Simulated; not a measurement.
Reaction (formal exchange of groups at the Si–B bond): `C#CB[SiH2][SeH]` + `C=NC(=N)O` → `N=C(O)[SiH2][SeH]` + `C#CBN=C`

Program: an electronic-structure code. Geometries: PBE0-D4/def2-TZVP. ΔE: electronic, gas phase. CBS: MP2 limit from def2 TZ/QZ plus the TZ coupled-cluster correction, frozen cores. DFT in def2-TZVPP. For Se outer-core shells are correlated without core-valence functions, which leaves a few kJ/mol of doubt a bond. Scalar relativity is left out up to krypton. Each species was taken in one conformer, which may not be the lowest. Close contacts that the SMILES don't draw, and that count in the energies: Se···B 2.28 Å in `C#CB[SiH2][SeH]`.

```tsv
level	ΔE (eV)
r2SCAN	-1.05
MP2/def2-TZVPP	-1.03
HF/CBS(def2)	-1.48
MP2/CBS(def2)	-1.08
```

(1) What does CCSD(T)/CBS give? (An estimate is asked.)

Largest T1 diagnostic among the species: 0.016.

Results:

(1) Computed: -1.11 eV. The listed levels differ from it by 0.06, 0.08, -0.37, 0.03 eV.

In def2-TZVPP, CCSD(T) changes the Hartree–Fock value by +0.40 eV (the triples alone add +0.07 eV) and MP2 changes it by +0.43 eV. The D4 term adds +0.07 eV with B3LYP and +0.03 eV with PBE0; it sums over pairs of atoms, weighted by their polarisabilities, and B3LYP, whose exchange is more repulsive, gets the larger term.

B3LYP here is the variant with VWN-RPA as its local correlation; programs differ in this.

CCSD(T)/CBS has its own doubt, a few kJ/mol and more with outer-core shells, so smaller differences from it don't rank the levels.

Wall-clock times of runs on species here (9 to 10 atoms): PBE0-D4/def2-TZVPP single point (4 runs), 3.2 to 4.7 s each; PBE0-D4/def2-TZVP relaxation (4 runs), 36 to 83 s each; CCSD(T)/def2-TZVPP single point (4 runs), 2.1 to 4.8 min each; PBE0-D4/def2-TZVP vibrational analysis (3 runs), 2.4 to 3.9 min each. They ran on 2 to 4 threads of Arm Neoverse V1 or Intel Xeon at 2.7 GHz. The hosts were shared, and the program was a development build.
